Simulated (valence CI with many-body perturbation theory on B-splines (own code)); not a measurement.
Which ion has this spectrum?

A relativistic CI+MBPT calculation for an atom or ion with 14 electrons gives these levels (× 10³ cm⁻¹):

| J | Parity | E | g |
| --- | --- | --- | --- |
| 0 | even | 0.00 |  |
| 1 | even | 26685 | 1.47 |
| 2 | even | 26787 | 1.13 |
| 2 | odd | 29372 | 1.45 |
| 1 | odd | 29674 | 1.04 |
| 2 | odd | 29757 | 0.74 |
| 1 | odd | 30535 | 0.89 |
| 1 | even | 32527 | 0.46 |
| 2 | even | 32643 | 1.07 |
| 2 | odd | 34815 | 1.26 |
| 3 | odd | 34857 | 1.08 |
| 3 | even | 37513 | 1.30 |
| 2 | even | 37737 | 1.03 |
| 2 | even | 53633 | 1.30 |

The energies are calculated, and their last digits are not significant.

Task: Which is it?
A. Nh99+
B. Rg97+
C. Fl100+
D. Lv102+

Result: C. Fl100+, ground level (3s^2 3p1/2^2) J=0.

The calculation behind this needed 1.9 min of wall time on one thread of Arm Neoverse V2. The host was shared with other jobs.
